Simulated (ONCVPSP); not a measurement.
## What one change does to a pseudopotential (No (Z = 102), ONCV)

No, optimised norm-conserving Vanderbilt (ONCV), made with ONCVPSP 4.0.1 (PBEsol, fully relativistic). Core [Xe] 4f14 5d10, reference 5f14 6s2 6p6 7s1 (charge +1). Waves: 6s+7s: rc 2.30 bohr, ncon 3, nbas 8, qcut 6.3 1/bohr, 2 projectors; 6p: rc 2.35 bohr, ncon 4, nbas 9, qcut 5.2 1/bohr, 2 projectors, debl 3.4 Ha; d scattering state at 0.22 Ha: rc 1.95 bohr, ncon 4, nbas 7, qcut 4.9 1/bohr, 2 projectors, debl 2.4 Ha; 5f: rc 0.85 bohr, ncon 4, nbas 8, qcut 12.9 1/bohr, 1 projector. Local part: polynomial inside 0.60 bohr (lpopt 4, dvloc0 0 Ha). Core correction: polynomial model core, fcfact 0.65.

Open shells are filled in proportion to 2j + 1.

In the d channel the program set the typed energies aside and used 0.050, 2.450 Ha (j = l + 1/2; the other j can differ).

Change: s: qcut 6.6; p: qcut 5.5; d: qcut 5.2; f: qcut 13.6.

Cutoffs: the cutoffs (Ha) at which the residual kinetic energy of the hardest occupied pseudo-wave falls to 1 and 0.1 mHa per electron; they do not see the model core or the augmentation charge, which bear on the density cutoff. Errors are all-electron minus pseudo energies relative to the spin-unpolarised reference configuration.

Question: How do hardness, ghosts and transferability respond?

Answer: The potential gets softer (230 Ha and 368 Ha → 138 Ha and 352 Ha); both files keep a bound ghost (d, p, s); the errors of the 4 common tests hardly move.

```tsv
quantity	base	changed
cutoff, loose	230 Ha	138 Ha
cutoff, tight	368 Ha	352 Ha
loose cutoff by channel	s 11 Ha, p 9.6 Ha, f 230 Ha	s 12 Ha, p 9.9 Ha, f 138 Ha
bound ghosts	s, p3/2, d5/2, p1/2, d3/2	s, p3/2, d5/2, p1/2, d3/2
GHOST(+) flags under 300 eV	s at 13.2 eV, p3/2 at 155.1 eV	s at 16.2 eV, p3/2 at 157.8 eV
error for 5f14 6s2 6p6 7s2, meV [ΔE -6.93 eV]	-0.4	-0.4
error for 5f14 6s2 6p6 7s0, meV [ΔE 12.87 eV]	+0.1	+0.1
error for 5f13 6s2 6p6 7s0, meV [ΔE 41.22 eV]	+31	+29
error for 5f14 6s2 6p5 7s2, meV [ΔE 26.08 eV]	-31	-30
s: phases at 2.33 bohr within 0.05 rad from the reference energy up to (Ha; the scan ends near 5)	0.4	0.5
p3/2: phases at 2.38 bohr within 0.05 rad from the reference energy up to (Ha; the scan ends near 5)	4.7	4.8
p1/2: phases at 2.38 bohr within 0.05 rad from the reference energy up to (Ha; the scan ends near 5)	4.7	4.7
d5/2: phases at 1.98 bohr within 0.05 rad from the reference energy up to (Ha; the scan ends near 5)	4.6	4.6
d3/2: phases at 1.98 bohr within 0.05 rad from the reference energy up to (Ha; the scan ends near 5)	4.5	4.5
f7/2: phases at 0.86 bohr within 0.05 rad from the reference energy up to (Ha; the scan ends near 5)	to the end of the scan	to the end of the scan
f5/2: phases at 0.86 bohr within 0.05 rad from the reference energy up to (Ha; the scan ends near 5)	to the end of the scan	to the end of the scan
rms error of d²Exc/dni dnj with the model core, mHa	2.18	2.20
```

 A true bound ghost makes a file unfit for plane-wave use even where its test errors are small: the radial tests pick states by their node count and pass the ghost by.

Run times: of two timed runs behind this, the shorter needed 13 s of wall time and the longer 14 s, on one thread (processor not recorded).
